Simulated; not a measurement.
M(NCMe)Cl with several metals: PBE-D4/def2-TZVP single points on relaxed structures, gas phase. Core potentials for Ag, Au, no spin–orbit coupling. Binding counts from free atoms in the multiplicity of their measured ground term, without zero-point energy. Names give formal oxidation states. The structures are stationary points that may keep the symmetry of their start. Remarks come from the PBE and PBE0 runs and from stability tests at other levels; not every state was tested. HOMO above LUMO (over both spins in singlets and doublets, within one spin in higher multiplets; at PBE or PBE0), or a gap under 0.15 eV within one spin, warns that the state may not be the lowest or that an electron is smeared out.

```json
{"species": "Ag(NCMe)Cl (C2H3AgClN)", "atoms": "8", "state": "singlet", "geometry": "PBE0-D4/def2-SVP", "HOMO (eV)": "-5.49", "LUMO (eV)": "-1.94", "gap (eV)": "3.55", "vertical IE (eV)": "8.91", "vertical triplet (eV)": "4.81", "binding per atom (eV)": "4.02", "point group (within 0.1 Å)": "–", "remarks": "gap within one spin near zero at PBE or PBE0 (+1 doublet), gap within one spin near zero at PBE or PBE0 (triplet)"}
{"species": "Au(NCMe)Cl (C2H3AuClN)", "atoms": "8", "state": "singlet", "geometry": "PBE0-D4/def2-SVP", "HOMO (eV)": "-5.80", "LUMO (eV)": "-1.89", "gap (eV)": "3.91", "vertical IE (eV)": "8.99", "vertical triplet (eV)": "4.96", "binding per atom (eV)": "4.07", "point group (within 0.1 Å)": "–", "remarks": "gap within one spin near zero at PBE or PBE0 (+1 doublet), gap within one spin near zero at PBE or PBE0 (triplet)"}
{"species": "Cu(NCMe)Cl (C2H3ClCuN)", "atoms": "8", "state": "singlet", "geometry": "B3LYP-D4/def2-SVP", "HOMO (eV)": "-5.33", "LUMO (eV)": "-1.91", "gap (eV)": "3.42", "vertical IE (eV)": "8.66", "vertical triplet (eV)": "4.73", "binding per atom (eV)": "4.16", "point group (within 0.1 Å)": "C3v", "remarks": "gap within one spin near zero at PBE or PBE0 (+1 doublet), gap within one spin near zero at PBE or PBE0 (triplet)"}
```

The gap (eV) runs from 3.42 (Cu(NCMe)Cl) to 3.91 (Au(NCMe)Cl). The vertical IE (eV) runs from 8.66 (Cu(NCMe)Cl) to 8.99 (Au(NCMe)Cl). The vertical triplet (eV) runs from 4.73 (Cu(NCMe)Cl) to 4.96 (Au(NCMe)Cl).

Wall-clock times with 8 atoms in the input, where recorded: PBE0-D4/def2-TZVP single point (3 runs), 1.8 to 2.5 s each; PBE0-D4/def2-SVP relaxation (2 runs), 7.5 to 8.5 s each; B3LYP-D4/def2-SVP relaxation, 11 s; PBE-D4/def2-TZVP single point (9 runs), 1.6 to 26 s each. They ran on 4 threads of Arm Neoverse V1 or Arm Neoverse V2. Launch command: `dft run in.yaml --threads 4 --pin off --events-out ev --progress --plain --max-ram 3916MiB`. The times give a sense of scale, and aren't a controlled comparison. The hosts were shared with other jobs. The program was a development build.
